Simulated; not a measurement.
Pd IV, 43 electrons, occupied as [Ar] 3d10 4s2 4p5 4d7 4f1 (not the ground configuration).

Calculated with a radial shooting solver on a logarithmic mesh with Libxc functionals: scalar-relativistic Kohn-Sham, BLYP, spin-polarised, spherical densities, finite nucleus; open shells are filled with parallel spins first (spin-orbit coupling, left out, can overturn this in heavy ions); Fermi nuclear charge, rms radius 4.5318 fm.

Energy parts (eV):
| part | energy |
|---|---|
| total | -137173.590 |
| kinetic | 142290.805 |
| electron-nucleus | -329292.391 |
| Hartree | 53710.834 |
| exchange-correlation | -3882.837 |

Orbitals (lengths in bohr, moments of r in powers of bohr):
| orbital | occ. | eigenvalue (eV) | <1/r> |
|---|---|---|---|
| 1s up | 1 | -24224.08 | 48.24 |
| 1s down | 1 | -24223.85 | 48.24 |
| 2s up | 1 | -3582.885 | 10.94 |
| 2s down | 1 | -3582.109 | 10.94 |
| 2p up | 3 | -3218.328 | 10.58 |
| 2p down | 3 | -3217.622 | 10.58 |
| 3s up | 1 | -689.1178 | 3.828 |
| 3s down | 1 | -688.5412 | 3.827 |
| 3p up | 3 | -569.3230 | 3.647 |
| 3p down | 3 | -568.6708 | 3.647 |
| 3d up | 5 | -378.9875 | 3.421 |
| 3d down | 5 | -378.1263 | 3.422 |
| 4s up | 1 | -136.9033 | 1.481 |
| 4s down | 1 | -133.0696 | 1.485 |
| 4p up | 3 | -101.8300 | 1.343 |
| 4p down | 2 | -97.9907 | 1.343 |
| 4d up | 5 | -50.6466 | 1.063 |
| 4d down | 2 | -47.1683 | 1.049 |
| 5s up | 0 | -35.1824 | 0.5720 |
| 5s down | 0 | -33.8660 | 0.5594 |
| 5p up | 0 | -27.0491 | 0.4903 |
| 5p down | 0 | -26.0071 | 0.4817 |
| 5d up | 0 | -16.5459 | 0.3585 |
| 4f up | 1 | -12.6397 | 0.3729 |
| 5f up | 0 | -7.4281 | 0.2254 |

The highest occupied level is 4f up at -12.640 eV. The configuration is held as typed, so some empty levels lie below it. Summed over all electrons, <r^2> = 37.04 bohr^2, which gives a Langevin (diamagnetic) susceptibility term of -29.3 x 10^-6 cm^3/mol. Spin moment in Bohr magnetons: 5. The density falls to 0.001 e/bohr^3 at r = 4.11 bohr.

Cost: the run behind this needed 0.23 s of wall time on one thread (processor not recorded).
